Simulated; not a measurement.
The numbers below are computed, except where a source is named.
Task: The mean radii <r> (bohr) of the occupied orbitals of an atom or ion are listed with their occupations. Code: a radial shooting solver on a logarithmic mesh with Libxc functionals. Model: scalar-relativistic Kohn-Sham, SCAN, spin-polarised, spherical densities, finite nucleus; meta-GGA in the generalised Kohn-Sham scheme; Fermi nuclear charge, rms radius of each element as measured or else 0.836 A^(1/3) + 0.57 fm.

orbital  occ.      <r>
1s up       1  0.01410
1s down     1  0.01410
2s up       1  0.05879
2s down     1  0.05877
2p up       3  0.05435
2p down     3  0.05433
3s up       1   0.1447
3s down     1   0.1448
3p up       3   0.1459
3p down     3   0.1460
3d up       1   0.1302

Name the element and its charge. Open shells, if any, are filled with parallel spins first.

Result: Z = 90, thorium, charge +71: Th71+ in [Ar] 3d1. The 1s radius gives Z: for a bare nucleus <r> = (2 gamma + 1)/(2Z) with gamma = sqrt(1 - (Z/c)^2), 0.01393 bohr for Z = 90, and screening makes it slightly larger (0.01410 here). The occupations add up to 19, and the charge is Z minus that.

The run behind this took 0.18 s (wall time) on one thread (processor not recorded).
